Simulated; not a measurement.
Reactions of CH3BFNO (`C=NB(O)F`).

Calculated with an electronic-structure code (gas phase, PBE0-D4/def2-TZVP geometries, no zero-point term in ΔE). CCSD(T)/CBS is the MP2 limit (def2-TZVPP, def2-QZVPP) plus CCSD(T) − MP2 in def2-TZVPP, frozen cores. This one scheme is used for every species. Double bonds are as drawn, so ΔE can hold a change between cis and trans. DFT in def2-TZVPP. def2 core potentials past Kr. For Ge, Sb, Sn outer-core shells are correlated without core-valence functions, which leaves a few kJ/mol of doubt a bond. Scalar relativity is left out up to krypton. Each species was taken in one conformer, which may not be the lowest.

```csv
reaction,B2PLYP (kJ/mol),PBE-D4 (kJ/mol),CCSD(T)/CBS(def2) (kJ/mol)
`C=NB(O)F` + `[SiH3][GeH3]` → `O[B](F)[GeH2][SiH3]` + `C=N`,71,61,61
`C=NB(O)F` + H₂O → `OB(O)F` + `C=N`,-69,-61,-67
`C=NB(O)F` + `[NH2][GeH3]` → `OB(F)[NH][GeH3]` + `C=N`,-52,-46,-57
`C=NB(O)F` + `[SiH3][NH][SbH2]` → `C=NBF` + `[OH][SbH][NH][SiH3]`,88,80,88
`C=NB(O)F` + H₂ → `OBF` + `C=N`,33,40,33
`C=NB(O)F` + `[CH3][Al]([OH])[SiH2]O` → `C=NB(C)F` + `O[SiH2][Al]([OH])[OH]`,-36,-32,-34
`C=NB(O)F` + `B/C=C/O` → `BB(O)N=C` + `O/C=C\F`,309,289,305
`C=NB(O)F` + `[OH][Sn]([OH])([F])[Cl]` → `C=NB(F)F` + `[OH][Sn]([OH])([OH])[Cl]`,9,11,9
```

Largest T1 diagnostic: 0.014, for `[OH][SbH][NH][SiH3]`.

Wall-clock times of runs on species here (2 to 12 atoms): PBE-D4/def2-TZVPP single point (22 runs), 0.1 to 6 s each on 2 to 4 threads; CCSD(T)/def2-TZVPP single point (22 runs), 0.1 s to 6.9 min each on 2 to 4 threads, plus one NVIDIA H100 GPU for one of the runs. They ran on various AMD EPYC, Arm Neoverse and Intel Xeon processors (where recorded). Some hosts and some GPUs were shared, and the program was a development build.
